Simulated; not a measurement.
Two members of one family (Series AgX(CO)), computed with an electronic-structure code in the gas phase; def2 core potentials for Ag, no spin–orbit coupling. Binding counts from free atoms in the multiplicity of their measured ground term, without zero-point energy. Names give formal oxidation states. A dash marks a value that wasn't run or was left out as unsound. The structures are stationary points that may keep the symmetry of their start. Remarks come from the PBE and PBE0 runs and from stability tests at other levels; not every state was tested. A HOMO above zero means that the electron is unbound at that level and held by the basis, or that self-interaction error raises the level; the energy of removing that electron tells which.

First: Ag(CO)Br (singlet, charge 0, PBE0-D4/def2-SVP geometry).

Cartesian coordinates in Å:
```
Ag -0.095 0.673 -0.131
C 0.147 -1.295 0.230
O 0.299 -2.392 0.441
Br -0.351 3.013 -0.540
```

```csv
level,HOMO (eV),LUMO (eV),gap (eV),vertical EA (eV),binding per atom (eV)
r2SCAN-D4/def2-TZVPD,-6.51,-3.44,3.07,0.62,3.87
B3LYP-D4/def2-TZVP,-7.06,-2.90,4.16,–,3.73
PBE0-D4/def2-TZVP,-7.27,-2.65,4.62,–,3.79
PBE0-D4/def2-TZVPD,-7.30,-2.68,4.62,0.63,3.79
ωB97X-V/def2-TZVP,-9.46,-0.46,9.00,–,3.81
```

Metal–donor distances: 1 × C 2.02 Å, 1 × Br 2.39 Å. Remarks: HOMO above zero (-1 doublet).

Second: Ag(CO)(CN) (singlet, charge 0, PBE0-D4/def2-SVP geometry).

```
atom   x (Å)   y (Å)   z (Å)
 Ag1  -0.002   0.002  -0.003
  C2  -1.559   1.309  -0.120
  O3  -2.419   2.031  -0.182
  C4   1.545  -1.298   0.117
  N5   2.435  -2.044   0.188
```

**Question.** What does the change do? Estimate second minus first.

**Answer.** 
| level | Δ HOMO (eV) | Δ LUMO (eV) | Δ gap (eV) | Δ vertical EA (eV) | Δ binding per atom (eV) |
| --- | --- | --- | --- | --- | --- |
| r2SCAN-D4/def2-TZVPD | -0.83 | -0.43 | 0.40 | 0.40 | 0.91 |
| B3LYP-D4/def2-TZVP | -1.19 | -0.41 | 0.78 | – | 1.00 |
| PBE0-D4/def2-TZVP | -1.14 | -0.38 | 0.75 | – | 0.97 |
| PBE0-D4/def2-TZVPD | -1.12 | -0.37 | 0.75 | 0.35 | 0.97 |
| ωB97X-V/def2-TZVP | -1.35 | -0.34 | 1.01 | – | 0.97 |

Metal–donor distances: 2 × C 2.02 to 2.04 Å. Remarks: HOMO above zero (-1 doublet).

Wall times with 4 to 5 atoms in the input: B3LYP-D4/def2-TZVP single point (2 runs), 1.3 to 1.5 s each; wB97X-V/def2-TZVP single point (2 runs), 3.2 to 4.2 s each; PBE0-D4/def2-TZVP single point (6 runs), 1.1 to 24 s each; PBE0-D4/def2-TZVPD single point (4 runs), 1.4 to 27 s each; PBE0-D4/def2-SVP relaxation (2 runs), 7 to 8.5 s each; r2SCAN-D4/def2-TZVPD single point (4 runs), 1.8 to 28 s each. They ran on 2 to 4 threads of AMD EPYC 9R45 or Arm Neoverse V2. Launch command of the longest: `dft run in.yaml --threads 4 --pin off --events-out ev --progress --plain --max-ram 3916MiB`. This isn't a like-for-like benchmark. The hosts were shared with other jobs. The program was a development build.
